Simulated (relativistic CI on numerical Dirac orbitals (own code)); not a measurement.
**Electric-dipole transitions in Cm23+**

Calculated at this level of theory: Dirac-Coulomb-Breit CI, separate exchange-only KLI orbitals for each configuration, model QED (radiative potential, 1s self-energy scaled to tabulated hydrogen-like ionisation energies), unscaled Slater integrals (own radial code, finite nucleus).

Configurations in the expansion (outside the closed core [Kr] 4d10 4f14): 5s²5p⁶5d⁵, 5s²5p⁶5d⁴5f, 5s²5p⁵5d⁶, 5s²5p⁶5d⁴6s, 5s²5p⁶5d⁴5g, 5s5p⁶5d⁶, 5s²5p⁵5d⁵5f, 5s²5p⁶5d⁴6p, 5s²5p⁶5d³5f6s, 5s²5p⁶5d³6s6p, 5s²5p⁵5d⁵5g, 5s5p⁶5d⁵5f, 5s²5p⁶5d⁴6d, 5s²5p⁶5d⁴7s, 5s²5p⁶5d³6s², 5s²5p⁶5d²5f6s², 5s²5p⁶5d²5g6s², 5s²5p⁵5d³5f6s², 5p⁶5d⁷, 5p⁵5d⁸, 5p⁵5d⁷5f. Double excitations out of closed p, d and f shells are left out; levels of such configurations are missing from the list, as are those of other unlisted configurations, and high levels can miss mixing partners. These lack a partner that the ground configuration has and come out too high: 5s²5p⁵5d⁵5g.

```csv
λ vac (nm),Lower,Upper,A (s⁻¹),gf,Branching (%)
6.8638,5s²5p⁶5d⁵ ⁴P5/2 [1],5s²5p⁶5d⁴6p ⁶F°3/2 [390],3.60e+11,1.02e+00,85.9
7.0991,5s²5p⁶5d⁵ ⁴P5/2 [1],5s²5p⁶5d⁴5f ²F°7/2 [327],1.10e+11,6.63e-01,58.6
7.1284,5s²5p⁶5d⁵ ⁴P5/2 [1],5s²5p⁶5d⁴5f ²F°7/2 [318],3.35e+11,2.04e+00,82.7
7.1489,5s²5p⁶5d⁵ ⁴P5/2 [1],5s²5p⁶5d⁴5f ²D°5/2 [312],3.29e+12,1.51e+01,99.5
7.1512,5s²5p⁶5d⁵ ⁴P5/2 [1],5s²5p⁶5d⁴5f ²F°7/2 [311],1.25e+12,7.66e+00,92.4
7.1700,5s²5p⁶5d⁵ ⁴P5/2 [1],5s²5p⁶5d⁴5f ²G°7/2 [305],1.00e+12,6.19e+00,88.6
7.2063,5s²5p⁶5d⁵ ⁴P5/2 [1],5s²5p⁶5d⁴5f ⁴P°3/2 [299],2.74e+12,8.53e+00,99.4
7.2098,5s²5p⁶5d⁵ ⁴P5/2 [1],5s²5p⁶5d⁴5f ⁴G°7/2 [298],7.33e+10,4.57e-01,63.8
7.2293,5s²5p⁶5d⁵ ⁶S5/2 [2],5s²5p⁶5d⁴5f ⁴D°5/2 [400],2.82e+11,1.33e+00,42.3
7.3914,5s²5p⁶5d⁵ ⁴P5/2 [1],5s²5p⁶5d⁴5f ²G°7/2 [255],8.22e+10,5.39e-01,29.1
7.4466,5s²5p⁶5d⁵ ⁶S5/2 [2],5s²5p⁶5d⁴5f ²G°7/2 [342],1.34e+11,8.94e-01,15.1
7.8456,5s²5p⁶5d⁵ ⁶S5/2 [2],5s²5p⁶5d⁴5f ⁴D°7/2 [260],6.69e+10,4.94e-01,33.2
7.8643,5s²5p⁶5d⁵ ⁶S5/2 [2],5s²5p⁶5d⁴5f ²G°7/2 [255],1.07e+11,7.96e-01,38.0
7.8878,5s²5p⁶5d⁵ ⁶S5/2 [2],5s²5p⁶5d⁴5f ²F°7/2 [250],1.06e+11,7.89e-01,33.6
7.8941,5s²5p⁶5d⁵ ⁶S5/2 [2],5s²5p⁵5d⁶ ²F°7/2 [247],6.36e+10,4.76e-01,34.9
7.9753,5s²5p⁶5d⁵ ⁴D3/2 [4],5s²5p⁶5d⁴5f ²P°3/2 [268],2.39e+11,9.10e-01,38.8
7.9798,5s²5p⁶5d⁵ ²H11/2 [5],5s²5p⁶5d⁴5f ²H°9/2 [266],1.62e+11,1.55e+00,60.1
8.0381,5s²5p⁶5d⁵ ²H11/2 [5],5s²5p⁶5d⁴5f ⁴H°9/2 [258],9.28e+10,8.99e-01,46.3
8.0446,5s²5p⁶5d⁵ ²H11/2 [5],5s²5p⁶5d⁴5f ⁴G°9/2 [256],7.06e+10,6.85e-01,64.1
8.0906,5s²5p⁶5d⁵ ⁶S5/2 [11],5s²5p⁶5d⁴5f ²G°7/2 [342],2.07e+11,1.62e+00,23.2
8.1586,5s²5p⁶5d⁵ ²I11/2 [13],5s²5p⁶5d⁴5f ²G°9/2 [352],1.07e+11,1.07e+00,31.0
8.1927,5s²5p⁶5d⁵ ⁴D7/2 [12],5s²5p⁶5d⁴5f ²G°7/2 [342],1.49e+11,1.20e+00,16.8
8.2076,5s²5p⁶5d⁵ ²I11/2 [13],5s²5p⁶5d⁴5f ⁴F°9/2 [340],2.44e+11,2.46e+00,43.9
8.2362,5s²5p⁶5d⁵ ⁴G9/2 [14],5s²5p⁶5d⁴5f ⁴F°9/2 [340],1.46e+11,1.49e+00,26.4
8.2428,5s²5p⁶5d⁵ ²I11/2 [13],5s²5p⁶5d⁴5f ²H°11/2 [336],2.41e+11,2.95e+00,30.2
8.3227,5s²5p⁶5d⁵ ²G7/2 [20],5s²5p⁶5d⁴5f ²F°5/2 [370],3.08e+11,1.92e+00,48.6
8.3233,5s²5p⁶5d⁵ ²I13/2 [16],5s²5p⁶5d⁴5f ²H°11/2 [336],4.22e+11,5.25e+00,52.7
8.6275,5s²5p⁶5d⁵ ²I13/2 [16],5s²5p⁶5d⁴5f ²L°15/2 [284],8.36e+10,1.49e+00,100.0
8.7202,5s²5p⁶5d⁵ ²H11/2 [5],5s²5p⁶5d⁴5f ⁴L°13/2 [144],6.96e+10,1.11e+00,100.0
8.8280,5s²5p⁶5d⁵ ⁴P5/2 [1],5s²5p⁶5d⁴5f ⁴G°7/2 [61],5.45e+10,5.10e-01,99.3
```

Terms are leading LS components. Brackets give the number of a level in order of energy, since labels repeat. The list gives strong lines, with weight on those to low levels, without lines whose two gauges differ by over a factor of 2.5, among the lowest 400 of 10734 levels, so that lines to higher ones, which can be the strongest, are missing. Levels whose partners in the same complex of configurations lie outside the list can be far off, and so can their lines. Rates are taken at the computed energies, electric ones in the length gauge.

At this charge energies of transitions that change n are usually good to better than 1 %, and those within a shell (Δn = 0) to a few per cent. Terms inside the open d or f shell come out 10 to 20 % too wide with unscaled integrals.

LS names give the leading component of a level, which can be under half, so a name can repeat, a term be missing and a line seem to break the LS rules.

The run behind this took 27 s (wall time) on one thread of Arm Neoverse N1. The host was shared with other jobs, which can slow a run.
